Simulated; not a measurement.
Spin states of [K(OH)]+, started from a rough parent molecule geometry. Each multiplicity (2, 4) was relaxed separately, from its own PBE0/def2-TZVP geometry; that of the doublet:

```xyz
3

K     -1.4468    -0.9521    -1.2092
O      0.3901     0.2555     0.3260
H      1.0567     0.6965     0.8832
```

Charge 1. Energies are electronic, without zero-point terms. Only these multiplicities were tried. The multiplicity alone is fixed; the spatial state is the one that the search reached.

Results with frozen-core CCSD(T)/def2-TZVP (unrestricted):

| state | ΔE (kcal/mol) | <S²> of the reference | point group | bonding | Hessian |
|---|---|---|---|---|---|
| doublet | 0.0 | 0.76 | C∞v | same bonds | minimum |
| quartet | 108.9 | 3.76 | Cs | separated KO + H (closest contact K···H 3.4 Å, total charge +1) | very flat minimum (lowest mode 11 cm⁻¹; its symmetry is not resolved) |

- doublet: distances K1–O2 2.698 Å.
- quartet: distances K1–O2 3.013 Å.

Frozen core orbitals: 6, fewer than the noble-gas cores hold.
quartet: Which piece holds the charge and spin is not read from the run.
quartet: Distances between the pieces and their soft modes are only loosely converged.
